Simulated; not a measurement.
Spin states of [GeCl2]+, started from a rough parent molecule geometry. Each multiplicity (2, 4) was relaxed separately from this start (or a copy with other small noise):

```xyz
3

Ge     0.0164     0.0029     0.9122
Cl     1.0898     1.2568    -0.4647
Cl    -1.1062    -1.2597    -0.4475
```

Charge 1. Energies are electronic, without zero-point terms. Only these multiplicities were tried. The multiplicity alone is fixed; the spatial state is the one that the search reached.

Problem. Which multiplicity is lowest with PBE0/def2-TZVP (unrestricted), and by how much?

Solution. Doublet < quartet. The doublet lies lowest; the quartet follows 93.8 kcal/mol above it.

```csv
state,ΔE (kcal/mol),<S²>,point group,bonding,Hessian
doublet,0.0,0.76,C2v,"same bonds, bent, 121°",minimum
quartet,93.8,3.76,C2v,"same bonds, bent, 79°",minimum
```

- doublet: distances Ge1–Cl2 2.075 Å, Ge1–Cl3 2.075 Å; angles at Ge1 121°.
- quartet: distances Ge1–Cl2 2.198 Å, Ge1–Cl3 2.198 Å; angles at Ge1 79°.
